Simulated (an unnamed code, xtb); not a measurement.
One start, two levels: ClH5Si3, drawn as Cl[SiH]1[SiH2][SiH2]1.

```xyz
9

Cl     0.6160     0.3764    -2.7383
Si     0.6012    -1.0072     0.5854
Si    -1.2448     0.2298     0.3399
Si     0.6435     0.8227    -0.6931
H      1.2636    -0.8431     1.8878
H      0.5861    -2.2657    -0.1748
H     -1.5720     1.0569     1.5108
H     -2.2515    -0.3643    -0.5522
H      1.3580     1.9945    -0.1654
```
Charge 0, spin multiplicity 1.

With GFN2-xTB in xtb the first stationary point (minimum) lies 14.1 kcal/mol below the start; the intended bonds are there; point group Cs.

**Question.** What does B3LYP (VWN5)/def2-TZVP, restricted as run in the unnamed code give from the same start?

**Answer.** The same connectivity: the first stationary point (minimum) lies 9.43 kcal/mol below the start; the intended bonds are there; point group Cs.
Distances (Å): Cl1–Si4 2.073, Si2–Si3 2.365, Si2–Si4 2.333, Si2–H5 1.482, Si2–H6 1.481, Si3–Si4 2.333, Si3–H7 1.482, Si3–H8 1.481, Si4–H9 1.480; angles (°): Si3–Si2–Si4 59.6, Si3–Si2–H5 123.0, Si3–Si2–H6 114.0, Si4–Si2–H5 120.1, Si4–Si2–H6 118.5, H5–Si2–H6 112.4, Si2–Si3–Si4 59.6, Si2–Si3–H7 123.0, Si2–Si3–H8 114.0, Si4–Si3–H7 120.1, Si4–Si3–H8 118.5, H7–Si3–H8 112.4, Cl1–Si4–Si2 123.3, Cl1–Si4–Si3 123.3 (the first ones only).  Bonds are judged by distance (1.2 times the sum of covalent radii, 1.32 for bridging hydrogen, 1.5 where pieces are held stiffly; atoms across a flat four-ring of two O, N, S or halogen bridges, and doubly bridged s-block atoms, are not joined).
